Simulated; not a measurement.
Results of a calculation; reference values are marked as such.
Species: Sr X. Configuration: [Ar] 3d10 4s1.

Code: a radial shooting solver on a logarithmic mesh with Libxc functionals. Model: scalar-relativistic Kohn-Sham, exchange-only PBE, spin-unpolarised, spherical densities, point nucleus.

Energy parts (hartree):
total: -3153.69871
kinetic: 3236.19758
electron-nucleus: -7431.20613
Hartree: 1140.18935
exchange: -98.87951

Orbitals (lengths in bohr, moments of r in powers of bohr; <r^-3> diverges for s and p1/2):
orbital  occ.  eigenvalue (hartree)  <r^-3>
1s          2             -591.5708       -
2s          2             -84.98427       -
2p          6             -76.16905    1806
3s          2             -17.77190       -
3p          6             -14.91710   283.1
3d         10             -10.20119   36.27
4s          1              -6.18721       -
4p          0              -5.35341   53.69
5s          0              -3.17497       -

The highest occupied level is 4s at -168.36 eV. For comparison, the ionisation energy in NIST's Atomic Spectra Database is 177.3 eV (measured). In exact Kohn-Sham theory the highest level is minus the ionisation energy, but local and semilocal functionals leave it too shallow, through self-interaction and a potential that decays too fast; potentials with the right tail come closer. The density falls to 0.001 e/bohr^3 at r = 2.17 bohr.

Beside tabulated values, note that spin-unpolarised runs miss the spin-polarisation part of the exchange energy of open shells.

Timing: the calculation behind this took 0.08 s on one thread (processor not recorded).
